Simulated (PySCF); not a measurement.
# Electron correlation in U(74+) (uranium, charge +74)

[Ar], closed-shell 1S. Computed with PySCF 2.14 in an even-tempered Gaussian basis (17 s from 25 bohr⁻², ratio 2.5; 13 p from 33 bohr⁻², ratio 2.5; 4 d from 130 bohr⁻², ratio 2.7; 4 f from 200 bohr⁻², ratio 2.7), with the spin-free X2C one-electron Hamiltonian (Gaussian nucleus). Frozen: 1s2; 16 electrons correlated; the 19 highest virtual orbitals of each spin left out.

```json
{"level": "CCSD", "correlation energy (mhartree)": "-753.03"}
{"level": "(T)", "correlation energy (mhartree)": "-0.45"}
{"level": "CCSD(T)", "correlation energy (mhartree)": "-753.48"}
```

Diagnostics: T1 = 9.8e-05, D1 = 0.0002, largest double amplitude 0.009.

Cost of the coupled-cluster step: roughly 11 core-seconds, for 16 correlated electrons.

Iterations:

```
CC2 = 0
CCSD nocc = 8, nmo = 84
frozen orbitals [0, 85, 86, 87, 88, 89, 90, 91, 92, 93, 94, 95, 96, 97, 98, 99, 100, 101, 102, 103]
max_cycle = 100
direct = 0
conv_tol = 1e-08
conv_tol_normt = 1e-06
diis_space = 8
diis_start_cycle = 0
Init t2, MP2 energy = -21302.7179782164  E_corr(MP2) -0.746533903496359
Init E_corr(CCSD) = -0.74653390349636
cycle = 1  E_corr(CCSD) = -0.752351751257436  dE = -0.00581784776  norm(t1,t2) = 0.00164448
cycle = 2  E_corr(CCSD) = -0.752976998354883  dE = -0.000625247097  norm(t1,t2) = 0.000157754
cycle = 3  E_corr(CCSD) = -0.753028517418131  dE = -5.15190632e-05  norm(t1,t2) = 1.57515e-05
cycle = 4  E_corr(CCSD) = -0.753028104748978  dE = 4.12669154e-07  norm(t1,t2) = 2.33597e-07
cycle = 5  E_corr(CCSD) = -0.753028093659855  dE = 1.1089123e-08  norm(t1,t2) = 4.001e-09
cycle = 6  E_corr(CCSD) = -0.753028090435294  dE = 3.22456128e-09  norm(t1,t2) = 1.90299e-09
CCSD converged
E(CCSD) = -21302.72447240335  E_corr = -0.7530280904352935
CCSD(T) correction = -0.000454860922340193
```

At this charge the one-electron X2C treatment keeps the bare 1/r₁₂, with no two-electron picture change or Breit term. The effect here is smaller than on the frozen 1s shell; and a scalar Hamiltonian misses the large spin-orbit splitting of the p shells.
